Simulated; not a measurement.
All values below come from frozen-core CCSD(T)/cc-pVTZ // PBE0-D3(BJ)/def2-TZVP run with an electronic-structure code.

Input:
```yaml
crystal:
  periodic: [false, false, false]
  atoms:
    - { symbol: B, position_ang: [-0.034363, -1.105775, 0.00125] }
    - { symbol: C, position_ang: [-1.242649, -0.369714, -0.032161] }
    - { symbol: B, position_ang: [-0.106632, 0.615129, -0.004047] }
    - { symbol: B, position_ang: [1.32929, -0.370661, 0.035892] }
    - { symbol: H, position_ang: [-2.317442, -0.359144, -0.06064] }
    - { symbol: H, position_ang: [-0.124906, 1.804608, -0.006852] }
    - { symbol: H, position_ang: [2.496702, -0.214444, 0.066559] }
basis:
  gaussian: { orbitals: cc-pVTZ }
correlation:
  method: ccsd_t
```

Output:

```
WARN dft: RAYON_NUM_THREADS=2 ignored (pool sized by the plan → 2); use --threads N
Functional definition: HF
929 factors; integrals over basis functions are off by at most 1.7e-3 eV
mean field evaluation 1: about -3088.5281 eV, gradient 2.9e1 eV
mean field evaluation 2: about -3088.5278 eV, gradient 2.9e1 eV
mean field evaluation 4: about -3091.2163 eV, gradient 4.2e0 eV
mean field evaluation 8: about -3091.2846 eV, gradient 7.8e-4 eV
mean field evaluation 16: about -3091.2849 eV, gradient 2.4e-1 eV
mean field -3091.28457309 eV, -113.6026127133 hartree, gradient 3.4e-6 eV, S^2 0.000000; 0 other end points of the search recorded, 0 dependent functions left out
4 core orbitals not correlated
reference -3091.28457309 eV, -113.6026127133 hartree; 8, 8 occupied and 150, 150 virtual orbitals, 929 factors
second order -12.06302518 eV of doubles, -0.00000000 eV of singles
cycle   1  -12.37426380 eV  change   -3.1e-1 eV  update   9.1e-2
cycle   2  -12.73945779 eV  change   -3.7e-1 eV  update   2.8e-2
cycle   3  -12.81602343 eV  change   -7.7e-2 eV  update   1.5e-2
cycle   4  -12.80882160 eV  change    7.2e-3 eV  update   4.1e-3
cycle   5  -12.80818151 eV  change    6.4e-4 eV  update   2.0e-3
cycle   6  -12.80810804 eV  change    7.3e-5 eV  update   6.5e-4
cycle   7  -12.80793814 eV  change    1.7e-4 eV  update   2.4e-4
cycle   8  -12.80795948 eV  change   -2.1e-5 eV  update   1.0e-4
cycle   9  -12.80796995 eV  change   -1.0e-5 eV  update   3.5e-5
cycle  10  -12.80794726 eV  change    2.3e-5 eV  update   1.4e-5
cycle  11  -12.80795815 eV  change   -1.1e-5 eV  update   5.4e-6
perturbative correction -0.71778335 eV, -0.0263780517 hartree
Total energy: -3104.81031460 eV, -114.0996745455 hartree
```

Cost: about 29 core-seconds (a rough figure).
